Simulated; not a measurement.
The numbers below are computed, except where a source is named.
Polarisability of the astatine ion At2+, [Hg] 6p3, at imaginary frequency. Code: a radial shooting solver on a logarithmic mesh with Libxc functionals. Model: scalar-relativistic Kohn-Sham, PBE, spin-unpolarised, spherical densities, finite nucleus; Fermi nuclear charge, rms radius 5.5391 fm. Response by self-consistent Sternheimer equations with the Hartree and adiabatic LDA kernel, the relativistic mass of each level held fixed and spin-orbit coupling left out.

w (hartree),alpha1(iw) (bohr^3)
0.00266,16.39
0.0143,16.38
0.0360,16.33
0.0697,16.16
0.118,15.74
0.186,14.89
0.280,13.40
0.413,11.20
0.605,8.552
0.892,5.955
1.35,3.823
2.12,2.251
3.59,1.139
6.94,0.4326
17.5,0.1029

Static values: alpha1 = 16.39 bohr^3 (2.429 angstrom^3; uncoupled 26.75). C6 = 136.2, triple-dipole C9 = 1560 atomic units. One-pole (London) frequency 4 C6 / (3 alpha1^2) = 0.676 hartree, against 0.848 for minus the highest occupied eigenvalue.

The calculation behind this needed 0.94 s on one thread (processor not recorded).
